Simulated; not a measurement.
One start relaxed at several levels (unnamed code in def2-TZVP with def2 ECPs; the program runs unrestricted): [SbCl3]+, multiplicity 2.

```xyz
4

Sb    -0.0096     0.0182     0.9082
Cl    -1.7519    -0.9623    -0.3229
Cl     0.0514     1.9496    -0.2611
Cl     1.7102    -1.0055    -0.3243
```
Charge +1, spin multiplicity 2.

Bonds are judged by distance (1.2 times the sum of covalent radii, 1.32 for bridging hydrogen, 1.5 where pieces are held stiffly; atoms across a flat four-ring of two O, N, S or halogen bridges, and doubly bridged s-block atoms, are not joined).

The multiplicity alone is fixed; the levels may sit in different spatial states.

| level | first stationary point | lowering from it (kcal/mol) | final structure | point group | Cl–Sb bonds (Å) | lowest mode (cm⁻¹) | rough cost (core-s, shared machine) |
|---|---|---|---|---|---|---|---|
| PBE | minimum | 0.0 | same bonds, pyramidal, angles summing to 322° | C3v | 2.301 | 104 | 200 |
| r2SCAN | minimum | 0.0 | same bonds, pyramidal, angles summing to 322° | C3v | 2.275 | 111 | 300 |
| B3LYP (VWN5) | minimum | 0.0 | same bonds, pyramidal, angles summing to 323° | C3v | 2.296 | 108 | 400 |
| PBE0 | minimum | 0.0 | same bonds, pyramidal, angles summing to 323° | C3v | 2.264 | 111 | 400 |

No other multiplicity that converged ends lower. Spin–orbit coupling is left out, which matters for heavy atoms.
PBE: At the end point <S²> = 0.75.
r2SCAN, B3LYP (VWN5), PBE0: At the end point <S²> = 0.76.
